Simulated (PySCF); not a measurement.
A PySCF script (with the pyscf-properties extension) for the NMR shieldings of SMILES C(C)#C[SiH2][Se]CC, C5H10SeSi, on a GFN2-xTB geometry:

```python
import basis_set_exchange as bse
import numpy as np
from pyscf import gto, dft
from pyscf.prop import nmr

atoms = """
C     3.066321    0.212785   -0.635730
C     1.951011    0.163222    0.280154
C     1.033355    0.109755    1.061099
Si   -0.433968    0.086824    2.174548
Se   -2.035155    1.476966    1.284120
C    -1.664255    1.187664   -0.635897
C    -1.944000   -0.230354   -1.086676
H     3.332749   -0.795264   -0.952903
H     3.926969    0.669783   -0.147883
H     2.802888    0.802594   -1.513785
H    -0.960794   -1.279355    2.242500
H    -0.121867    0.647833    3.484709
H    -0.619228    1.457853   -0.794920
H    -2.303897    1.902420   -1.155389
H    -1.797730   -0.309062   -2.163189
H    -1.270024   -0.929608   -0.594891
H    -2.969374   -0.512564   -0.855777
"""
names = dict.fromkeys(["C", "Si", "Se", "H"], "pcSseg-1")
basis = {el: gto.basis.parse(bse.get_basis(n, elements=[el], fmt="nwchem")) for el, n in names.items()}
mol = gto.M(atom=atoms, basis=basis, charge=0, verbose=0)
mf = dft.RKS(mol, xc="PBE0")
mf.grids.level = 2
mf.grids.alignment = dft.numint.BLKSIZE   # the property module wants whole blocks of grid points
mf.conv_tol = 1e-9
mf.kernel()

calc = nmr.RKS(mf)   # GIAO
C = mf.mo_coeff
Co = C[:, mf.mo_occ > 0]
resp = mf.gen_response(singlet=True, hermi=2)
def vind(x):   # induced exchange potential for any number of trial vectors
    d = np.einsum("pi,xij,qj->xpq", C, 2 * x.reshape(-1, C.shape[1], Co.shape[1]), Co, optimize=True)
    return np.einsum("xpq,pi,qj->xij", resp(d - d.transpose(0, 2, 1)), C, Co, optimize=True).ravel()
mo1, _ = nmr.rhf.solve_mo1(calc, with_cphf=vind)
sigma = calc.kernel(mo1)
for i, s in enumerate(sigma):   # ppm
    w = np.linalg.eigvalsh((s + s.T) / 2)
    print("%2d %-2s iso %8.1f  s11 %8.1f  s22 %8.1f  s33 %8.1f" % (i, mol.atom_pure_symbol(i), w.mean(), *w))
```

Q: What does it print?

A: 
```
 0 C  iso    180.9  s11    172.2  s22    172.8  s33    197.7
 1 C  iso     69.4  s11    -29.8  s22    -20.2  s33    258.3
 2 C  iso    108.2  s11     23.5  s22     30.7  s33    270.3
 3 Si iso    406.7  s11    367.8  s22    408.0  s33    444.4
 4 Se iso   1931.1  s11   1590.5  s22   1767.6  s33   2435.4
 5 C  iso    158.3  s11    141.3  s22    156.3  s33    177.5
 6 C  iso    165.7  s11    147.9  s22    162.4  s33    186.9
 7 H  iso     29.5  s11     24.5  s22     27.6  s33     36.4
 8 H  iso     29.5  s11     24.4  s22     27.5  s33     36.7
 9 H  iso     29.5  s11     24.0  s22     28.8  s33     35.8
10 H  iso     26.4  s11     22.1  s22     24.6  s33     32.6
11 H  iso     26.6  s11     22.5  s22     24.3  s33     33.0
12 H  iso     28.7  s11     23.7  s22     27.0  s33     35.3
13 H  iso     29.3  s11     22.7  s22     27.6  s33     37.7
14 H  iso     30.3  s11     25.5  s22     26.6  s33     38.8
15 H  iso     30.2  s11     25.1  s22     31.1  s33     34.4
16 H  iso     30.3  s11     25.8  s22     28.7  s33     36.4
```

These numbers come from an equivalent density-fitted implementation of the same equations, which agrees with the script to about 0.01 ppm for H and up to a few tenths of a ppm for heavy atoms, so last digits may differ.

Relativistic effects, spin–orbit coupling among them, are left out; they matter for Se and for the light atoms bonded to it.

Size and cost of the density-fitted run: 200 basis functions, 67 s wall time on 1 thread of an Arm Neoverse N1, shared host; peak memory 0.85 GiB.
